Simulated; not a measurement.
Md LII, configuration [Kr] 4d10 4f4. All-electron calculation, Dirac Kohn-Sham, LB94 model potential, spin-unpolarised, spherical densities, finite nucleus; open shells fill j = l - 1/2 first; Fermi nuclear charge, rms radius 5.89 fm (estimated from 0.836 A^(1/3) + 0.57 fm). Program: a radial shooting solver on a logarithmic mesh with Libxc functionals.

Normalised radial functions P(r) = r R(r) (large component), r in bohr:

r           4p1/2
0.001845   0.1648
0.002645   0.2276
0.003791   0.3169
0.005434   0.4414
0.007788   0.6059
0.01116    0.7988
0.016      0.9673
0.02275    0.9893
0.03261    0.6762
0.04674   -0.1048
0.067     -1.0845
0.09603   -1.3546
0.1376    -0.0916
0.1973     1.8083
0.2805     2.2039
0.4021     1.0518
0.5763     0.1815
0.826      0.0081

4p1/2: eigenvalue -4004.0 eV, 2 radial nodes at r = 0.0449, 0.140 bohr, <r> = 0.258 bohr, 90 % of the charge inside 0.373 bohr.

The run behind this took 0.13 s (wall time) on one thread (processor not recorded).
